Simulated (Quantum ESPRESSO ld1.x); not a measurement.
All-electron atom: the phosphorus ion P+ in [Ne] 3s2 3p2 (the NIST ground configuration). Calculated with ld1.x of Quantum ESPRESSO 7.5: scalar-relativistic Kohn-Sham, LDA (Slater exchange, Perdew-Wang correlation), spin-polarised, spherical densities, point nucleus; open shells are filled with parallel spins first.

X-ray form factor f0, the Fourier transform of the density (f0(0) = 14):

sin(theta)/lambda (1/angstrom)  f0 (electrons)
0.05                                    13.635
0.1                                     12.691
0.15                                    11.500
0.2                                     10.355
0.25                                     9.401
0.3                                      8.648
0.4                                      7.539
0.5                                      6.642
0.6                                      5.795
0.8                                      4.266
1                                        3.119
1.25                                     2.230
1.5                                      1.752
2                                        1.333

Timing: the run behind this took 0.75 s (wall time) on one thread (processor not recorded).
